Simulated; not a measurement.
Neutral livermorium, configuration [Rn] 5f14 6d10 7s2 7p4 (a chosen configuration; the ground configuration is not known). Method: Dirac Kohn-Sham, PBE, spin-unpolarised, spherical densities, finite nucleus; open shells fill j = l - 1/2 first; Fermi nuclear charge, rms radius 6.12 fm (estimated from 0.836 A^(1/3) + 0.57 fm); computed with a radial shooting solver on a logarithmic mesh with Libxc functionals.

Radial electron density D(r) = 4 pi r^2 rho(r):

| r (bohr) | D(r) (e/bohr) |
|---|---|
| 0.0005966 | 57.06 |
| 0.0008282 | 79.05 |
| 0.001141 | 105.6 |
| 0.001583 | 137.3 |
| 0.00218 | 170.0 |
| 0.003027 | 200.1 |
| 0.004168 | 218.7 |
| 0.005787 | 219.6 |
| 0.007969 | 203.1 |
| 0.01106 | 183.3 |
| 0.01523 | 185.7 |
| 0.02115 | 216.7 |
| 0.02912 | 236.7 |
| 0.04043 | 212.4 |
| 0.05568 | 200.9 |
| 0.07729 | 239.3 |
| 0.1064 | 215.6 |
| 0.1478 | 171.5 |
| 0.2035 | 192.0 |
| 0.2825 | 124.2 |
| 0.389 | 81.17 |
| 0.5357 | 77.23 |
| 0.7436 | 44.60 |
| 1.024 | 25.19 |
| 1.422 | 14.00 |
| 1.958 | 6.601 |
| 2.718 | 2.499 |
| 3.743 | 0.8314 |
| 5.195 | 0.2131 |
| 7.155 | 0.03487 |
| 9.932 | 0.002329 |

D(r) has 5 maxima, at r = 0.00497, 0.0287, 0.0844, 0.199, 0.456 bohr, and minima at 0.0128, 0.0506, 0.145, 0.389 bohr, inside which lie 2.33, 10.42, 30.32, 63.83 electrons.

The run behind this took 0.23 s of wall time on one thread (processor not recorded).
